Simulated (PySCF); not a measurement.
An unknown gives this computed stick spectrum. Level of theory: TDDFT wB97X-D/def2-SVPD, vertical, gas phase, core orbitals frozen in the response in PySCF 2.14.0, density-fitted response routines. Geometries: GFN2-xTB, one conformer each.

```tsv
state	E (eV)	λ (nm)	f
S1	6.76	183.3	0.201
S2	7.12	174.1	0.011
S3	7.14	173.6	0.096
S4	7.27	170.7	0.103
S5	7.51	165.2	0.265
S6	7.58	163.5	0.162
S7	7.81	158.7	0.0034
S8	7.88	157.3	0.026
```

Triplets computed (Tamm–Dancoff): 4.50, 4.58, 6.82 eV.

Orbital energies (eV): HOMO-3 -11.40, HOMO-2 -10.67, HOMO-1 -9.23, HOMO -8.72, LUMO 2.05, LUMO+1 2.47, LUMO+2 2.59.

Question: Which structure fits? All have the formula C7H10.
A. `C=C1CC/C1=C\C`
B. `C=C[C@@H]1CC=C1C`
C. `C(C=C)(=CC)C=C`
D. `C1(C2(C)C=C2)CC1`
E. `C=C1CC/C1=C/C`

Answer: B. Its S1, at 6.76 eV, is the highest among the candidates; the nearest of the others has S1 at 5.93 eV. S1 is HOMO→LUMO (94%). Löwdin shares by element: HOMO carbon 71% or more (atoms not listed hold the other 29%); LUMO carbon 69% or more (atoms not listed hold the other 31%). At the same level the other candidates give, for their lowest levels:
- `CC1(C2CC2)C=C1`: 5.93 eV (f 0.004); 6.42 eV (f 0.063); 7.12 eV (f 0.001); 7.60 eV (f 0.060); 7.74 eV (f 0.001); T1 4.21 eV; HOMO -9.05, LUMO 1.81 eV
- `C=C1CC/C1=C\C`: 5.22 eV (f 0.403); 6.47 eV (f 0.002); 6.76 eV (f 0.003); 6.92 eV (f 0.000); 7.02 eV (f 0.004); T1 3.05 eV; HOMO -8.01, LUMO 0.91 eV
- `C=C1CC/C1=C/C`: 5.25 eV (f 0.339); 6.54 eV (f 0.003); 6.69 eV (f 0.004); 6.86 eV (f 0.007); 7.08 eV (f 0.024); T1 3.07 eV; HOMO -8.07, LUMO 0.86 eV
- `C=CC(C=C)=CC`: 5.34 eV (f 0.238); 5.58 eV (f 0.353); 6.51 eV (f 0.066); 6.55 eV (f 0.034); 7.10 eV (f 0.013); T1 3.18 eV; HOMO -7.99, LUMO 1.02 eV

Conformer computed: `[CH2:1]=[CH:2][C@@H:3]1[CH2:4][CH:5]=[C:6]1[CH3:7]`: C1–C2–C3–C4 -132°.

Timing: 5 timed runs behind this (TDDFT wB97X-D/def2-SVPD; inputs of 17 atoms) took 32 to 79 s of wall time each (median 59 s), on one thread (processor not recorded).
